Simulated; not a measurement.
Kinetic energies: the exact non-interacting value of the Kohn-Sham orbitals and orbital-free approximations, as 100 (|E| - |E exact|)/|E exact|, negative where the magnitude is too small. Species: N [He] 2s2 2p3; He [He]; S4+ [Ne] 3s2; P [Ne] 3s2 3p3; In46+ [He] 2s1. All-electron calculation, non-relativistic Kohn-Sham, exchange-only PBE, spin-polarised, spherical densities, point nucleus. Program: a radial shooting solver on a logarithmic mesh with Libxc functionals. Every spin shell is full or empty, so the densities are truly spherical. Functionals are evaluated on that one density, not self-consistently.

functional             N       He      S4+        P    In46+
exact (hartree)  54.3578  2.85204  393.243  340.592  2650.87
Thomas-Fermi       -9.20   -11.52    -7.33    -7.38    -9.97
von Weizsacker    -19.02    0.00   -38.34   -38.08    -7.64
TF + vW           +71.78   +88.48   +54.33   +54.54   +82.39
TF + vW/9          -0.20    -0.41    -0.48    -0.50    +0.30
LC94               +0.09    -0.71    +0.20    +0.19    +0.10
APBEK              +0.18    -0.76    +0.33    +0.32    +0.05
revAPBEK           +0.81    +0.12    +0.70    +0.69    +0.86
Perdew 92          -0.18    -0.39    -0.47    -0.49    +0.32
Thakkar            +0.18    -0.38    0.00    0.00    +0.27
Pearson            -3.20    -5.18    -1.58    -1.60    -4.12
LKT               +44.88   +58.50   +31.26   +31.37   +54.34
PG1               +37.94   +50.79   +25.37   +25.46   +47.18
DePristo-Kress     -0.76    -0.74    +0.09    +0.07    -0.19
Ernzerhof          +1.24    +2.74    +0.18    +0.15    +3.12

Run times: 5 timed runs behind this took 0.05 to 0.09 s of wall time each (median 0.07 s), on one thread (processor not recorded).
